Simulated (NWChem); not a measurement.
System: C$_{2}$H$_{4}$CuI; SMILES of its parts C=C.[I][Cu]

The following NWChem deck was run.

```
start job
memory heap 200 mb stack 900 mb global 1100 mb
geometry units angstroms
  Cu    -0.567808    -0.936505    -0.352968
  I      0.622061     1.026963     0.388127
  C     -1.264520    -2.425357    -1.575513
  C     -1.773570    -2.591275    -0.321488
  H     -1.843649    -1.948323    -2.355607
  H     -0.397117    -2.985083    -1.917150
  H     -1.329762    -3.291757     0.374111
  H     -2.768329    -2.252377    -0.083914
end
basis spherical
  * library def2-svp
end
ecp
  I library def2-ecp
end
dft
  xc pbe0
  iterations 150
end
driver
  maxiter 120
end
task dft optimize
```

Excerpt of the output:

```
             Northwest Computational Chemistry Package (NWChem) 7.3.0
             --------------------------------------------------------

 C1  symmetry detected

                             Geometry "geometry" -> ""
                             -------------------------

 Output coordinates in angstroms (scale by  1.889725989 to convert to a.u.)

  No.       Tag          Charge          X              Y              Z
 ---- ---------------- ---------- -------------- -------------- --------------
    1 Cu                  29.0000    -0.00113693    -0.98380141    -0.00013285
    2 I                   53.0000     0.00008315     1.42871079     0.00000773
    3 C                    6.0000     0.68221957    -2.91505177     0.00021299
    4 C                    6.0000    -0.68131971    -2.91524336     0.00021346
    5 H                    1.0000     1.24151857    -3.05230453    -0.91621748
    6 H                    1.0000     1.25215558    -3.04807403     0.91665994
    7 H                    1.0000    -1.24058039    -3.05254512     0.91665999
    8 H                    1.0000    -1.22992866    -3.05673671    -0.91621798

 Effective nuclear repulsion energy (a.u.)     584.0511295486

                                Z-matrix (autoz)
                                --------

 Units are Angstrom for bonds and degrees for angles

      Type          Name      I     J     K     L     M      Value
      ----------- --------  ----- ----- ----- ----- ----- ----------
    1 Stretch                  1     2                       2.41251
    2 Stretch                  1     3                       2.04859
    3 Stretch                  1     4                       2.04771
    4 Stretch                  3     4                       1.36354
    5 Stretch                  3     5                       1.08236
    6 Stretch                  3     6                       1.08738
    7 Stretch                  4     7                       1.08236
    8 Stretch                  4     8                       1.07742
    9 Bend                     1     3     4                70.52216
   10 Bend                     1     3     5               106.96424
   11 Bend                     1     3     6               106.87633
   12 Bend                     1     4     3                70.59156
   13 Bend                     1     4     7               106.94345
   14 Bend                     1     4     8               107.02929
   15 Bend                     2     1     3               160.48513
   16 Bend                     2     1     4               160.62858
   17 Bend                     3     1     4                38.88628
   18 Bend                     3     4     7               121.11276
   19 Bend                     3     4     8               120.61087
   20 Bend                     4     3     5               121.11274
   21 Bend                     4     3     6               121.60896
   22 Bend                     5     3     6               115.29274
   23 Bend                     7     4     8               116.13173
   24 Torsion                  1     3     4     7         -98.52613
   25 Torsion                  1     3     4     8          98.76196
   26 Torsion                  1     4     3     5         -98.51235
   27 Torsion                  1     4     3     6          98.27397
   28 Torsion                  2     1     3     4         179.95927
   29 Torsion                  2     1     3     5         -62.32182
   30 Torsion                  2     1     3     6          61.68734
   31 Torsion                  2     1     4     3        -179.95898
   32 Torsion                  2     1     4     7         -62.22407
   33 Torsion                  2     1     4     8          62.86481
   34 Torsion                  3     1     4     7         117.73491
   35 Torsion                  3     1     4     8        -117.17621
   36 Torsion                  4     1     3     5         117.71891
   37 Torsion                  4     1     3     6        -118.27194
   38 Torsion                  5     3     4     7         162.96152
   39 Torsion                  5     3     4     8           0.24960
   40 Torsion                  6     3     4     7          -0.25215
   41 Torsion                  6     3     4     8        -162.96407

                           NWChem Geometry Optimization
                           ----------------------------

 maximum gradient threshold         (gmax) =   0.000450
 rms gradient threshold             (grms) =   0.000300
 maximum cartesian step threshold   (xmax) =   0.001800
 rms cartesian step threshold       (xrms) =   0.001200
 fixed trust radius                (trust) =   0.300000
 source of zmatrix                         =   autoz

          -------------------
          Energy Minimization
          -------------------

 Using diagonal initial Hessian
 Scaling for Hessian diagonals: bonds = 1.00  angles = 0.25  torsions = 0.10

          --------
          Step   0

                                 NWChem DFT Module
                                 -----------------

 Summary of "ao basis" -> "ao basis" (spherical)
 ------------------------------------------------------------------------------
       Tag                 Description            Shells   Functions and Types
 ---------------- ------------------------------  ------  ---------------------
 Cu                         def2-svp                11       31   5s3p2d1f
 I                          def2-svp                10       26   4s4p2d
 C                          def2-svp                 6       14   3s2p1d
 H                          def2-svp                 3        5   2s1p

            General Information
            -------------------
          SCF calculation type: DFT
          Wavefunction type:  closed shell.
          No. of atoms     :     8
          No. of electrons :    70
           Alpha electrons :    35
            Beta electrons :    35
          Charge           :     0
          Spin multiplicity:     1
          Use of symmetry is: off; symmetry adaption is: off
          Maximum number of iterations: 150
          AO basis - number of functions:   105
                     number of shells:    45
          Convergence on energy requested:  1.00D-06
          Convergence on density requested:  1.00D-05
          Convergence on gradient requested:  5.00D-04

              XC Information
              --------------
                         PBE0 Method XC Functional
                     Hartree-Fock (Exact) Exchange  0.250
          PerdewBurkeErnzerhof Exchange Functional  0.750
            Perdew 1991 LDA Correlation Functional  1.000 local
           PerdewBurkeErnz. Correlation Functional  1.000 non-local

[...]

      ----------------------
      Optimization converged
      ----------------------

  Step       Energy      Delta E   Gmax     Grms     Xrms     Xmax
  ---- ---------------- -------- -------- -------- -------- --------
@    7   -2016.27228859 -9.8D-08  0.00001  0.00000  0.00037  0.00084
                                     ok       ok       ok       ok

                                Z-matrix (autoz)
                                --------

 Units are Angstrom for bonds and degrees for angles

      Type          Name      I     J     K     L     M      Value     Gradient
      ----------- --------  ----- ----- ----- ----- ----- ---------- ----------
    1 Stretch                  1     2                       2.40589   -0.00000
    2 Stretch                  1     3                       2.06846    0.00001
    3 Stretch                  1     4                       2.06851    0.00001
    4 Stretch                  3     4                       1.36775   -0.00000
    5 Stretch                  3     5                       1.09539    0.00000
    6 Stretch                  3     6                       1.09538   -0.00000
    7 Stretch                  4     7                       1.09543    0.00001
    8 Stretch                  4     8                       1.09544    0.00001
    9 Bend                     1     3     4                70.69606    0.00000
   10 Bend                     1     3     5               104.54676   -0.00000
   11 Bend                     1     3     6               104.51342   -0.00000
   12 Bend                     1     4     3                70.69160    0.00000
   13 Bend                     1     4     7               104.51680   -0.00000
   14 Bend                     1     4     8               104.55035   -0.00000
   15 Bend                     2     1     3               160.65594   -0.00000
   16 Bend                     2     1     4               160.73155    0.00001
   17 Bend                     3     1     4                38.61234   -0.00000
   18 Bend                     3     4     7               121.34723    0.00000
   19 Bend                     3     4     8               121.33143   -0.00000
   20 Bend                     4     3     5               121.33068   -0.00000
   21 Bend                     4     3     6               121.34639    0.00000
   22 Bend                     5     3     6               116.42380    0.00000
   23 Bend                     7     4     8               116.42180    0.00000
   24 Torsion                  1     3     4     7         -95.59995    0.00000
   25 Torsion                  1     3     4     8          95.64507    0.00000
   26 Torsion                  1     4     3     5         -95.64352   -0.00000
   27 Torsion                  1     4     3     6          95.59870   -0.00000
   28 Torsion                  2     1     3     4         179.82479    0.00000
   29 Torsion                  2     1     3     5         -61.60030   -0.00000
   30 Torsion                  2     1     3     6          61.22457   -0.00000
   31 Torsion                  2     1     4     3        -179.82413   -0.00000
   32 Torsion                  2     1     4     7         -61.22435    0.00000
   33 Torsion                  2     1     4     8          61.60156    0.00000
   34 Torsion                  3     1     4     7         118.59979    0.00000
   35 Torsion                  3     1     4     8        -118.57431    0.00000
   36 Torsion                  4     1     3     5         118.57491   -0.00000
   37 Torsion                  4     1     3     6        -118.60023   -0.00000
   38 Torsion                  5     3     4     7         168.75652    0.00000
   39 Torsion                  5     3     4     8           0.00154   -0.00000
   40 Torsion                  6     3     4     7          -0.00125    0.00000
   41 Torsion                  6     3     4     8        -168.75623   -0.00000

                         Geometry "geometry" -> "geometry"
                         ---------------------------------

 Output coordinates in angstroms (scale by  1.889725989 to convert to a.u.)

  No.       Tag          Charge          X              Y              Z
 ---- ---------------- ---------- -------------- -------------- --------------
    1 Cu                  29.0000     0.00089113    -0.99016748    -0.00105955
    2 I                   53.0000    -0.00110616     1.41571747    -0.00046511
    3 C                    6.0000     0.68766457    -2.94128524     0.00043808
    4 C                    6.0000    -0.68008354    -2.94337646     0.00043288
    5 H                    1.0000     1.25738663    -3.03313920    -0.93061499
    6 H                    1.0000     1.25762950    -3.03096853     0.93154689
    7 H                    1.0000    -1.24981669    -3.03482571     0.93156677
    8 H                    1.0000    -1.24955427    -3.03700097    -0.93065918

 Effective nuclear repulsion energy (a.u.)     583.7955468728

                Final and change from initial internal coordinates
                --------------------------------------------------

                                Z-matrix (autoz)
                                --------

 Units are Angstrom for bonds and degrees for angles

      Type          Name      I     J     K     L     M      Value       Change
      ----------- --------  ----- ----- ----- ----- ----- ---------- ----------
    1 Stretch                  1     2                       2.40589   -0.00663
    2 Stretch                  1     3                       2.06846    0.01987
    3 Stretch                  1     4                       2.06851    0.02080
    4 Stretch                  3     4                       1.36775    0.00421
    5 Stretch                  3     5                       1.09539    0.01303
    6 Stretch                  3     6                       1.09538    0.00800
    7 Stretch                  4     7                       1.09543    0.01307
    8 Stretch                  4     8                       1.09544    0.01802
    9 Bend                     1     3     4                70.69606    0.17390
   10 Bend                     1     3     5               104.54676   -2.41748
   11 Bend                     1     3     6               104.51342   -2.36292
   12 Bend                     1     4     3                70.69160    0.10004
   13 Bend                     1     4     7               104.51680   -2.42665
   14 Bend                     1     4     8               104.55035   -2.47894
   15 Bend                     2     1     3               160.65594    0.17081
   16 Bend                     2     1     4               160.73155    0.10297
   17 Bend                     3     1     4                38.61234   -0.27394
   18 Bend                     3     4     7               121.34723    0.23447
   19 Bend                     3     4     8               121.33143    0.72055
   20 Bend                     4     3     5               121.33068    0.21794
   21 Bend                     4     3     6               121.34639   -0.26257
   22 Bend                     5     3     6               116.42380    1.13106
   23 Bend                     7     4     8               116.42180    0.29007
   24 Torsion                  1     3     4     7         -95.59995    2.92617
   25 Torsion                  1     3     4     8          95.64507   -3.11689
   26 Torsion                  1     4     3     5         -95.64352    2.86883
   27 Torsion                  1     4     3     6          95.59870   -2.67527
   28 Torsion                  2     1     3     4         179.82479   -0.13448
   29 Torsion                  2     1     3     5         -61.60030    0.72152
   30 Torsion                  2     1     3     6          61.22457   -0.46277
   31 Torsion                  2     1     4     3        -179.82413    0.13485
   32 Torsion                  2     1     4     7         -61.22435    0.99973
   33 Torsion                  2     1     4     8          61.60156   -1.26325
   34 Torsion                  3     1     4     7         118.59979    0.86488
   35 Torsion                  3     1     4     8        -118.57431   -1.39810
   36 Torsion                  4     1     3     5         118.57491    0.85600
   37 Torsion                  4     1     3     6        -118.60023   -0.32829
   38 Torsion                  5     3     4     7         168.75652    5.79500
   39 Torsion                  5     3     4     8           0.00154   -0.24806
   40 Torsion                  6     3     4     7          -0.00125    0.25090
   41 Torsion                  6     3     4     8        -168.75623   -5.79216

[...]
```

Level: PBE0/def2-SVP with def2 effective core potentials on I. No frequency run checked for a minimum. def2 effective core potentials on I; no spin-orbit coupling.
